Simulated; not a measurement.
Two isomers of C4H10O3: A = `OCCOCCO`, B = `COC(OC)OC`.

Program: an electronic-structure code. Geometries: PBE0-D4/def2-TZVP. ΔE: electronic, gas phase. CBS: MP2 limit from def2 TZ/QZ plus the TZ coupled-cluster correction, frozen cores. DFT in def2-TZVPP. B3LYP here is the variant with VWN-RPA as its local correlation; programs differ in this. Each species was taken in one conformer, which may not be the lowest.

Which isomer does CCSD(T)/CBS put lower? Give the gap. (Best estimate.)

The program gave: A, by 5.4 kcal/mol.

Give E(B) − E(A) in kcal/mol with HF/def2-TZVPP, ωB97M-V, B2PLYP, B3LYP-D4, r2SCAN-D4, PBE-D4, MP2/def2-TZVPP. (An estimate is asked.)

Computed: HF/def2-TZVPP 2.4, ωB97M-V 3.4, B2PLYP 3.7, B3LYP-D4 2.5, r2SCAN-D4 2.2, PBE-D4 3.7, MP2/def2-TZVPP 4.8. None reverses the order clearly.

Largest T1 diagnostic: 0.011.

The D4 term adds −1.2 kcal/mol with B3LYP and −0.7 kcal/mol with PBE0; it sums over pairs of atoms, weighted by their polarisabilities, and B3LYP, whose exchange is more repulsive, gets the larger term. In def2-TZVPP, CCSD(T) changes the Hartree–Fock value by +1.3 kcal/mol (the triples alone add −0.5 kcal/mol) and MP2 changes it by +2.4 kcal/mol.

Wall times of runs on species here (17 atoms): B97M-V/def2-TZVPP single point, 7 s; PBE0-D4/def2-TZVP relaxation (2 runs), 28 to 29 s each. They ran on one NVIDIA H100 GPU, with 2 threads of AMD EPYC 7R13. The hosts and some GPUs were shared, so the times are rough. The program was a development build.
